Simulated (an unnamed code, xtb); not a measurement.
**Ranking isomers of C3H5B2FO**

4 gas-phase structures of C3H5B2FO, from a drawn sample of its isomers (lower ones may exist). Each was relaxed with GFN2-xTB; where two conformers were screened, the lower at r2SCAN-D4/def2-SVP is listed:

A. `C#CCBOBF`, a singlet
B. `BOB(F)C#CC`, a singlet
C. `C=C1CBOB1F`, a singlet
D. a singlet given by its coordinates

D (Å):

```yaml
atoms:
  - { symbol: C, position_ang: [-0.8042, 0.1191, -3.1690] }
  - { symbol: C, position_ang: [-0.8500, -0.4694, -1.8506] }
  - { symbol: C, position_ang: [-0.8985, -0.9601, -0.7492] }
  - { symbol: B, position_ang: [-0.9669, -1.6026, 0.6254] }
  - { symbol: B, position_ang: [1.0904, -1.5034, 2.2261] }
  - { symbol: F, position_ang: [1.9850, -2.4973, 2.1287] }
  - { symbol: O, position_ang: [0.0514, -1.5266, 1.4561] }
  - { symbol: H, position_ang: [-1.3171, 1.0807, -3.1590] }
  - { symbol: H, position_ang: [-1.2997, -0.5352, -3.8860] }
  - { symbol: H, position_ang: [0.2292, 0.2725, -3.4790] }
  - { symbol: H, position_ang: [-1.9465, -2.1645, 0.9710] }
  - { symbol: H, position_ang: [1.3026, -0.6653, 3.0237] }
```

Close contacts (Å): C1–C2 1.44, C2–C3 1.21, C3–B4 1.52, B4–O7 1.32, B5–F6 1.34, B5–O7 1.29, C1–H8 1.09, C1–H9 1.09, C1–H10 1.09, B4–H11 1.18, B5–H12 1.18.

Problem. Make a reasoned guess at their ranking by r2SCAN-D4/def2-SVP single-point energy.

Solution. Calculated order at r2SCAN-D4/def2-SVP: C (0.0), D (31.1), B (33.3), A (43.4) kcal/mol.

Energies above the lowest of each column, in kcal/mol; the last columns are at PBE-D3(BJ)/def2-SVP geometries and were run for some of them only (a dash: not run or not comparable):

```json
{"structure": "C", "GFN2-xTB": "0.0", "HF/STO-3G": "0.0", "r2SCAN-D4/def2-SVP": "0.0", "PBE-D3(BJ)/def2-SVP": "0.0", "CCSD(T)/def2-SVP + ΔMP2/def2-TZVPP": "0.0"}
{"structure": "D", "GFN2-xTB": "2.8", "HF/STO-3G": "37.3", "r2SCAN-D4/def2-SVP": "31.1", "PBE-D3(BJ)/def2-SVP": "29.9", "CCSD(T)/def2-SVP + ΔMP2/def2-TZVPP": "28.4"}
{"structure": "B", "GFN2-xTB": "6.2", "HF/STO-3G": "38.3", "r2SCAN-D4/def2-SVP": "33.3", "PBE-D3(BJ)/def2-SVP": "32.3", "CCSD(T)/def2-SVP + ΔMP2/def2-TZVPP": "30.9"}
{"structure": "A", "GFN2-xTB": "13.1", "HF/STO-3G": "50.4", "r2SCAN-D4/def2-SVP": "43.4", "PBE-D3(BJ)/def2-SVP": "–", "CCSD(T)/def2-SVP + ΔMP2/def2-TZVPP": "–"}
```

Every level run on C puts it lowest or level with the lowest. Flexible structures stand in one conformer each, not always the lowest. D keeps a small imaginary mode. B keeps a small imaginary mode. Frequencies (GFN2-xTB) were run for B, C, D alone. ΔMP2 is the change of the MP2 energy from the smaller to the larger basis.

Over these structures GFN2-xTB departs from r2SCAN-D4/def2-SVP by 10.7 kcal/mol on average once a common shift is removed. The r2SCAN-D4/def2-SVP energy: about 2.1 s on a shared host (unnamed code, xtb 6.7.1).

Hardware for the timed runs behind this: 2 threads of Arm Neoverse V1. The machines were shared with other jobs.
